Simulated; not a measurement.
Species: neutral curium. Configuration: [Rn] 5f7 6d1 7s2. All-electron calculation, Dirac Kohn-Sham, OLYP, spin-unpolarised, spherical densities, finite nucleus; open shells are shared between the two j in proportion to 2j + 1; Fermi nuclear charge, rms radius 5.8153 fm. Program: a radial shooting solver on a logarithmic mesh with Libxc functionals.

Normalised radial functions P(r) = r R(r) (large component), r in bohr:

```
   r/bohr * 6d3/2 (the largest magnitude, 0.615, reaches the edge; | marks zero)
 0.000621                             *
 0.001036                             *
 0.001729                             *
 0.002885                             *
 0.004814                             *
 0.008033                             *
   0.0134                             *
  0.02237                             |*
  0.03732                             |  *
  0.06178                             |    *
   0.1031                             |   *
    0.172                          *  |
    0.287                      *      |
   0.4789                             |       *
   0.7991                             |       *
    1.333             *               |
    2.225  *                          |
    3.713          *                  |
    6.195                      *      |
    10.26                           * |
    17.11                             *
```

6d3/2: eigenvalue -2.153 eV, 3 radial nodes at r = 0.143, 0.379, 0.958 bohr, <r> = 3.04 bohr, 90 % of the charge inside 4.93 bohr.

Run time: the run behind this needed 0.33 s (wall time) on one thread of Intel Xeon Platinum 8488C. The host was shared with other jobs, which can slow a run.
